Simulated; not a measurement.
Results of a calculation; reference values are marked as such.
Task: Cf I, configuration [Rn] 5f10 7s2 (the NIST ground configuration). Code: a radial shooting solver on a logarithmic mesh with Libxc functionals. Model: non-relativistic Kohn-Sham, HCTH/407, spin-unpolarised, spherical densities, point nucleus; relativity is left out, which matters for an element this heavy. Some entries of the table are withheld. Estimate them.

| orbital | occ. | eigenvalue (Ry) | <r> (bohr) |
|---|---|---|---|
| 1s | 2 | -8417.897 | 0.01543 |
| 2s | 2 | (1) | 0.06440 |
| 2p | 6 | -1435.115 | 0.05425 |
| 3s | 2 | -380.6429 | 0.1595 |
| 3p | 6 | -358.4484 | (2) |
| 3d | 10 | (3) | 0.1304 |
| 4s | 2 | -98.96836 | 0.3364 |
| 4p | 6 | -88.47366 | (4) |
| 4d | 10 | -68.81991 | 0.3283 |
| 4f | 14 | -41.35246 | 0.3104 |
| 5s | 2 | -21.46044 | 0.6824 |
| 5p | 6 | -17.22363 | 0.7073 |
| 5d | 10 | -9.71717 | (5) |
| 6s | 2 | -2.82286 | 1.557 |
| 6p | 6 | -1.67803 | (6) |
| 5f | 10 | -0.96192 | 1.076 |
| 7s | 2 | -0.24197 | 4.777 |

Result: 
(1) 2s eigenvalue (Ry): -1479.711
(2) 3p <r> (bohr): 0.1510
(3) 3d eigenvalue (Ry): -316.9220
(4) 4p <r> (bohr): 0.3347
(5) 5d <r> (bohr): 0.7743
(6) 6p <r> (bohr): 1.763

The calculation behind this took 0.15 s of wall time on one thread (processor not recorded).
